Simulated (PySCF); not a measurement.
Someone meant to run HF/def2-SVPD, IEF-PCM(water) run with PySCF on P2, triplet, geometry from GFN2-xTB (a higher spin typed on purpose: for a closed-shell molecule this is an excited state).

The PySCF input:
```python
from pyscf import gto, scf, solvent

mol = gto.Mole()
mol.atom = '''
    P    -0.00000000   -0.00000000   -1.02175405
    P     0.00000000    0.00000000    1.02175405
'''
mol.basis = 'def2-svpd'
mol.spin = 2
mol.verbose = 4
mol.build()

mf = scf.UHF(mol)
mf.PCM()
mf.kernel()
```

The log (banner, timings and long lists left out):

```
PySCF version 2.14.0

[INPUT] verbose = 4
[INPUT] num. atoms = 2
[INPUT] num. electrons = 30
[INPUT] charge = 0
[INPUT] spin (= nelec alpha-beta = 2S) = 2
[INPUT] symmetry False subgroup None
[INPUT] Mole.unit = angstrom
[INPUT] Symbol           X                Y                Z      unit          X                Y                Z       unit  Magmom
[INPUT]  1 P      0.000000000000   0.000000000000  -1.021754050000 AA    0.000000000000   0.000000000000  -1.930835321165 Bohr   0.0
[INPUT]  2 P      0.000000000000   0.000000000000   1.021754050000 AA    0.000000000000   0.000000000000   1.930835321165 Bohr   0.0

nuclear repulsion = 58.2649378571096
number of shells = 20
number of NR pGTOs = 84
number of NR cGTOs = 48
basis = def2-svpd
ecp = {}

******** <class 'pyscf.scf.uhf.UHF'> ********
method = UHF
initial guess = minao
damping factor = 0
level_shift factor = 0
DIIS = <class 'pyscf.scf.diis.CDIIS'>
diis_start_cycle = 1
diis_space = 8
diis_damp = 0
SCF conv_tol = 1e-09
SCF conv_tol_grad = None
SCF max_cycles = 50
direct_scf = True
direct_scf_tol = 1e-13
number electrons alpha = 16  beta = 14
Set gradient conv threshold to 3.16228e-05
init E= -681.017574465481

cycle= 1 E= -681.167774645646  delta_E= -0.15  |g|= 0.143  |ddm|= 1.27
cycle= 2 E= -681.190591740527  delta_E= -0.0228  |g|= 0.0517  |ddm|= 0.277
cycle= 3 E= -681.193837993423  delta_E= -0.00325  |g|= 0.0209  |ddm|= 0.112
cycle= 4 E= -681.194877412894  delta_E= -0.00104  |g|= 0.00743  |ddm|= 0.0635
cycle= 5 E= -681.19519229223  delta_E= -0.000315  |g|= 0.00468  |ddm|= 0.0311
cycle= 6 E= -681.195422583344  delta_E= -0.00023  |g|= 0.00261  |ddm|= 0.0353
cycle= 7 E= -681.195514630054  delta_E= -9.2e-05  |g|= 0.000841  |ddm|= 0.0305
cycle= 8 E= -681.195521993734  delta_E= -7.36e-06  |g|= 0.000224  |ddm|= 0.00947
cycle= 9 E= -681.195522251026  delta_E= -2.57e-07  |g|= 4.77e-05  |ddm|= 0.0017
cycle= 10 E= -681.19552225745  delta_E= -6.42e-09  |g|= 1.13e-05  |ddm|= 0.000248
cycle= 11 E= -681.195522257727  delta_E= -2.77e-10  |g|= 2.57e-06  |ddm|= 4.74e-05
Extra cycle  E= -681.195522257738  delta_E= -1.03e-11  |g|= 1.15e-06  |ddm|= 5.3e-06
converged SCF energy = -681.195522257738  <S^2> = 2.0302086  2S+1 = 3.0200719
```

Question: Find the mistake and give the fix.

Answer: mf.PCM() returns a new object, which wasn't kept. The run ends without an error, but with the wrong result: -681.19552 Eh against -681.19619 Eh for the correct input (0.417 kcal/mol). Mend: mf = mf.PCM().
```diff
 mf = scf.UHF(mol)
-mf.PCM()
+mf = mf.PCM()
+mf.with_solvent.method = 'IEF-PCM'
+mf.with_solvent.eps = 78.3553
 mf.kernel()
```
